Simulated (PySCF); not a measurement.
Two species compared at the same levels of theory.

First species: C6H8F2O.
InChI=1S/C6H8F2O/c1-4-2-3-5(4)9-6(7)8/h2-6H,1H3/t4-,5-/m1/s1

Second species: C5H4NO3S (charge -1).
Bonds: O1–S2 (double), S2–O3 (double), S2–O4, S2–C5, C5–C6 (aromatic), C6–C7 (aromatic), C7–C8 (aromatic), C8–C9 (aromatic), C9–N10 (aromatic), C5–N10 (aromatic). Hydrogens: H11 on C6; H12 on C7; H13 on C8; H14 on C9.

Levels: PBE0/def2-SVPD for HOMO energy, LUMO energy, HOMO–LUMO gap, static isotropic polarisability and electronic spatial extent ⟨r²⟩ about the centre of nuclear charge; TDDFT PBE0/def2-SVPD for lowest singlet excitation; TDA PBE0/def2-SVPD for lowest triplet excitation (Tamm–Dancoff); GFN2-xTB for rotational constant A and rotational constant C. Geometries: GFN2-xTB. Each structure is a single optimised conformer of the isolated species, non-relativistic unless stated; the electronic structure was computed with PySCF and density fitting.

Dipoles, sizes and rotational constants follow the conformer. The torsions of the flexible species, by atom-mapped SMILES:
- `[CH3:1][C@@H:2]1[CH:3]=[CH:4][C@H:5]1[O:6][CH:7]([F:8])[F:9]`: C4–C5–O6–C7 -179°, C5–O6–C7–F8 166°
- `[O:1]=[S:2](=[O:3])([O-:4])[c:5]1[cH:6][cH:7][cH:8][cH:9][n:10]1`: O1–S2–C5–C6 -119°

**Question.** Which has the higher S1 energy?

**Answer.** The first: 6.72 eV against 3.93 eV, a difference of 2.79 eV.

**Question.** Which of the two has the higher static isotropic polarisability, and by how much?

**Answer.** The second: 99.2 au against 74.4 au, a difference of 24.8 au.

**Question.** Which of the two has the higher rotational constant C, and by how much?

**Answer.** The first: 0.852 GHz against 0.754 GHz, a difference of 0.098 GHz.

**Question.** Which has the higher rotational constant A?

**Answer.** The first: 3.113 GHz against 2.802 GHz, a difference of 0.311 GHz.

**Question.** Which has the higher ⟨r²⟩?

**Answer.** The second: 1539 bohr² against 1308 bohr², a difference of 231 bohr².

**Question.** Which has the higher T1 energy?

**Answer.** The first: 4.33 eV against 3.74 eV, a difference of 0.59 eV.

**Question.** Which has the higher HOMO energy?

**Answer.** The second: -2.59 eV against -7.88 eV, a difference of 5.29 eV.

**Question.** Which of the two has the higher LUMO energy, and by how much?

**Answer.** The second: 2.29 eV against -0.31 eV, a difference of 2.60 eV.

On the first: The polarisability is 11.02 Å³ as a volume (1 au = 0.148185 Å³), or 1.06 au for each of the 70 electrons. The 6 singlets span 6.72 to 8.06 eV, and their oscillator strengths add up to 0.25.

On the second: No computed singlet falls in the visible range (750 to 380 nm, 1.65 to 3.26 eV); S1 lies 0.67 eV above its blue end. The vertical singlet–triplet gap S1 − T1 is 0.19 eV (TDDFT singlet less Tamm–Dancoff triplet; S1: HOMO→LUMO, weight 0.98; T1: HOMO−1→LUMO, weight 0.83).

Of two timed runs behind this (TDDFT PBE0/def2-SVPD; inputs of 14 to 17 atoms), the shorter needed 52 s of wall time and the longer 54 s, on one thread of Arm Neoverse V1 (where recorded). Some hosts were shared with other jobs.
